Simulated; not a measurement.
Isolated molecules relaxed with PBE0-D4/def2-TZVP; ΔE leaves out vibrations. CBS: MP2 limit from def2 TZ/QZ plus the TZ coupled-cluster correction, frozen cores. This one scheme is used for every species. DFT in def2-TZVPP. Each species was taken in one conformer, which may not be the lowest.

Consider the substitution at a C–C bond: `CCCCCCCC#N` + HCl → `CCCCl` + `CCCCC#N`.

`CCCCCCCC#N`:

Cartesian coordinates in Å:
```
C -1.464 1.742 -3.209
C -0.502 0.888 -2.402
C -0.753 0.964 -0.906
C 0.206 0.115 -0.088
C -0.061 0.192 1.407
C 0.941 -0.560 2.270
C 0.909 -2.072 2.036
C 1.821 -2.785 2.915
N 2.549 -3.328 3.619
H -1.388 2.796 -2.926
H -1.263 1.671 -4.281
H -2.499 1.432 -3.044
H 0.529 1.198 -2.610
H -0.574 -0.156 -2.728
H -1.784 0.652 -0.695
H -0.682 2.008 -0.578
H 1.237 0.435 -0.288
H 0.139 -0.923 -0.433
H -0.054 1.244 1.713
H -1.073 -0.176 1.617
H 0.737 -0.367 3.327
H 1.953 -0.193 2.077
H -0.101 -2.461 2.203
H 1.176 -2.315 1.004
```

HCl:

```xyz
2

Cl   -0.223   -0.003   -0.599
H     0.223    0.003    0.599
```

`CCCCl`:

Z-matrix (Å, degrees):
```
C
C 1 1.517
H 1 1.091 2 111.0
H 1 1.092 2 111.0 3 120.1
H 1 1.094 2 111.1 3 -120.0
C 2 1.511 1 114.0 3 61.1
H 2 1.094 1 110.4 3 -61.9
H 2 1.097 1 109.9 3 -179.2
Cl 6 1.790 2 112.2 1 -64.7
H 6 1.089 2 111.6 1 176.4
H 6 1.091 2 111.6 1 54.3
```

`CCCCC#N`:

Cartesian coordinates in Å:
```
C -1.640 1.052 0.854
C -0.291 0.370 0.711
C -0.194 -0.464 -0.555
C 1.159 -1.158 -0.723
C 2.258 -0.213 -0.845
N 3.112 0.551 -0.944
H -1.691 1.643 1.771
H -1.831 1.726 0.014
H -2.453 0.321 0.883
H 0.506 1.121 0.710
H -0.106 -0.272 1.580
H -0.968 -1.238 -0.551
H -0.384 0.165 -1.430
H 1.364 -1.807 0.135
H 1.160 -1.795 -1.612
```

| species | r2SCAN energy (Eh) |
| --- | --- |
| `CCCCCCCC#N` | -368.53771 |
| HCl | -460.78587 |
| `CCCCl` | -578.68915 |
| `CCCCC#N` | -250.63173 |

Problem. Work out ΔE.

Solution. ΔE = (-578.68915) + (-250.63173) − (-368.53771) − (-460.78587) = 0.00270 Eh = +0.07 eV. CCSD(T)/CBS gives +0.15 eV.

Largest T1 diagnostic among the species: 0.011.

From PBE to PBE0 (25 % exact exchange), in def2-TZVPP and without D4, ΔE moves by +0.04 eV. In def2-TZVPP, CCSD(T) changes the Hartree–Fock value by +0.12 eV (the triples alone add −0.00 eV) and MP2 changes it by +0.10 eV. The D4 term adds +0.04 eV with B3LYP and +0.03 eV with PBE0; it sums over pairs of atoms, weighted by their polarisabilities, and B3LYP, whose exchange is more repulsive, gets the larger term.

B3LYP here is the variant with VWN-RPA as its local correlation; programs differ in this.

Wall times of runs on species here (2 to 24 atoms): PBE0-D4/def2-TZVPP single point (4 runs), 0.2 to 16 s each on 2 to 5 threads, plus one NVIDIA H100 GPU for 2 of the runs; PBE0-D4/def2-TZVP relaxation (4 runs), 0.65 to 48 s each on 2 to 5 threads, plus one NVIDIA H100 GPU for 2 of the runs; CCSD(T)/def2-TZVPP single point (4 runs), 0.25 s to 7.6 min each on 2 to 5 threads, plus one NVIDIA H100 GPU for 2 of the runs; PBE0-D4/def2-TZVP vibrational analysis (3 runs), 1.5 s to 3.3 min each on 2 threads, plus one NVIDIA H100 GPU for one of the runs. They ran on AMD EPYC 7R13 or Arm Neoverse V1 (where recorded). Some hosts and some GPUs were shared, and the program was a development build.
